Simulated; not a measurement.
Reactions of `CCO[Si](C)(OCC)OCC`.

Gas-phase electronic energies from the program, PBE0-D4/def2-TZVP geometries. CCSD(T)/CBS is the MP2 limit (def2-TZVPP, def2-QZVPP) plus CCSD(T) − MP2 in def2-TZVPP, frozen cores. This one scheme is used for every species, atoms too. Double bonds are as drawn, so ΔE can hold a change between cis and trans. Functionals use def2-TZVPP. B3LYP here is the variant with VWN-RPA as its local correlation; programs differ in this. Open shells (•) are unrestricted, without spin–orbit coupling. Spin–orbit coupling would lower the free atoms: a little for C, O, Si. Bonds to Ge are less sure, by a few kJ/mol each and by 10 to 20 or more in all where they break to atoms, as the def2 sets lack core-valence functions. Scalar relativity is left out up to krypton. One conformer a species, not always the lowest.

```
                                                                               reaction  CCSD(T)/CBS(def2) (kJ/mol)
                                       `CCO[Si](C)(OCC)OCC` → 7 C• + 18 H• + 3 O• + Si•                       11706
                              `CCO[Si](C)(OCC)OCC` + CH₄ → `CCO[Si](C)(C)OCC` + ethanol                         115
`CCO[Si](C)(OCC)OCC` + `[CH3][GeH]([F])[F]` → `CCO[Si](C)(C)OCC` + `CC[O][GeH]([F])[F]`                          71
                                `CCO[Si](C)(OCC)OCC` + H–F → `CCO[Si](F)(OCC)OCC` + CH₄                           ?
                      `CCO[Si](C)(OCC)OCC` + `CB(O)O` → `CCO[Si](C)(C)OCC` + `CCOB(O)O`                         -23
    `CCO[Si](C)(OCC)OCC` + `F/C=[CH]/[AlH2]` → `CCO[Si](F)(OCC)OCC` + `C/C=[CH]/[AlH2]`                           ?
```

**Question.** Fill in the missing values. (Estimate.)

**Answer.** Computed: `CCO[Si](C)(OCC)OCC` + H–F → `CCO[Si](F)(OCC)OCC` + CH₄: -162.0 kJ/mol; `CCO[Si](C)(OCC)OCC` + `F/C=[CH]/[AlH2]` → `CCO[Si](F)(OCC)OCC` + `C/C=[CH]/[AlH2]`: -188.8 kJ/mol.

Largest T1 diagnostic: 0.012, for `F/C=[CH]/[AlH2]`.

Wall times of runs on species here (2 to 29 atoms): PBE0-D4/def2-TZVPP single point (12 runs), 0.15 to 29 s each on 2 to 6 threads, plus one NVIDIA H100 GPU for 5 of the runs; PBE0-D4/def2-TZVP vibrational analysis (8 runs), 1.2 s to 3.3 min each on 2 threads, plus one NVIDIA H100 GPU for one of the runs. They ran on various AMD EPYC and Arm Neoverse processors (where recorded). Some hosts and some GPUs were shared, so the times are rough. The program was a development build.
